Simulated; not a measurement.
Consider the redistribution: `CC[Se][SiH3]` + `BC(C)Cl` → `CC[Se]C` + `BC([SiH3])Cl`.

Computed with an electronic-structure code on PBE0-D4/def2-TZVP structures; ΔE is electronic, products minus reactants. CCSD(T)/CBS adds triple-zeta CCSD(T) − MP2 to the extrapolated MP2 energy (def2 sets, frozen cores). DFT in def2-TZVPP. For Se outer-core shells are correlated without core-valence functions, which leaves a few kJ/mol of doubt a bond. Scalar relativity is left out up to krypton. Each species was taken in one conformer, which may not be the lowest. Close contacts that the SMILES don't draw, and that count in the energies: Cl···B 2.13 Å in `BC(C)Cl`.

`CC[Se][SiH3]`:

Cartesian coordinates in Å:
```
C 1.864 -0.847 0.719
C 0.738 -0.232 -0.083
Se -0.861 -0.041 1.055
Si -2.194 0.901 -0.515
H 2.128 -0.223 1.575
H 2.754 -0.955 0.093
H 1.592 -1.836 1.091
H 0.467 -0.858 -0.933
H 1.005 0.760 -0.447
H -3.504 1.150 0.134
H -1.620 2.182 -1.007
H -2.370 -0.003 -1.683
```

`BC(C)Cl`:

Z-matrix (Å, degrees):
```
B
Cl 1 2.129
C 1 1.558 2 58.2
H 1 1.193 2 107.3 3 114.8
H 1 1.195 2 107.1 3 -113.1
C 3 1.496 1 123.3 2 -107.0
H 3 1.088 1 117.9 2 99.3
H 6 1.095 3 107.7 1 -87.5
H 6 1.092 3 112.7 1 153.7
H 6 1.091 3 111.2 1 30.5
```

`CC[Se]C`:

```xyz
12

C    -0.074   -2.024    0.265
C    -0.011   -0.524    0.454
Se    0.002    0.374   -1.279
C     0.074    2.193   -0.606
H    -0.977   -2.318   -0.274
H     0.788   -2.389   -0.298
H    -0.081   -2.531    1.233
H    -0.877   -0.159    1.012
H     0.894   -0.230    0.989
H     0.980    2.346   -0.020
H    -0.808    2.410   -0.004
H     0.090    2.854   -1.471
```

`BC([SiH3])Cl`:

```xyz
10

B    -0.126   -0.866   -1.262
C     0.743   -0.215   -0.185
Si   -0.475    0.633    1.025
Cl    1.883    1.058   -0.717
H    -0.273   -0.370   -2.336
H    -0.729   -1.855   -0.961
H     1.292   -0.927    0.438
H     0.336    1.330    2.050
H    -1.337   -0.394    1.664
H    -1.314    1.606    0.284
```

(1) Is it downhill or uphill in electronic energy at CCSD(T)/CBS, and by how much? (Estimate.)

(2) What do these levels give: revPBE-D4, BLYP-D4, r2SCANh-D4, ωB97X-V, B2PLYP, r2SCAN, PBE0, r2SCANh, r2SCAN0, CAM-B3LYP, CCSD(T)/def2-SVP, SCS-MP2/def2-TZVPP? (Estimate.)

(3) What do rigid-rotor, harmonic-oscillator terms from PBE0-D4/def2-TZVP frequencies (298.15 K, 1 bar) make of the CCSD(T)/CBS value? (Best estimate.)

Largest T1 diagnostic among the species: 0.011.

## Answers

(1) Computed: Uphill: ΔE = +74.3 kJ/mol.

(2) The calculation gave: revPBE-D4 78.5, BLYP-D4 69.5, r2SCANh-D4 80.2, ωB97X-V 70.3, B2PLYP 72.1, r2SCAN 80.2, PBE0 80.3, r2SCANh 80.2, r2SCAN0 80.2, CAM-B3LYP 69.2, CCSD(T)/def2-SVP 84.6, SCS-MP2/def2-TZVPP 69.9 kJ/mol.

(3) The calculation gave: ΔZPE = -6.1 kJ/mol, ΔH = +69.5 kJ/mol, ΔS = 8 J/(mol·K), ΔG = +67.1 kJ/mol. Modes under 50 cm⁻¹ make the entropy rough.

In def2-TZVPP, CCSD(T) changes the Hartree–Fock value by +9.1 kJ/mol (the triples alone add +3.1 kJ/mol) and MP2 changes it by +12.6 kJ/mol. At CCSD(T), def2-SVP lies +10.3 kJ/mol from the extrapolated value and def2-TZVPP −2.4 kJ/mol.

Wall-clock times of runs on species here (10 to 12 atoms): revPBE-D4/def2-TZVPP single point (4 runs), 2.2 to 4.8 s each; PBE-D4/def2-TZVPP single point (4 runs), 2.7 to 5.5 s each; CCSD(T)/def2-SVP single point (4 runs), 6 to 9 s each; r2SCANh-D4/def2-TZVPP single point (4 runs), 6 to 11 s each; PBE0-D4/def2-TZVP relaxation (4 runs), 20 to 69 s each; PBE0-D4/def2-TZVP vibrational analysis (4 runs), 2.8 to 4.4 min each. They ran on 2 to 4 threads of various Arm Neoverse and Intel Xeon processors. The hosts were shared with other jobs. The program was a development build.
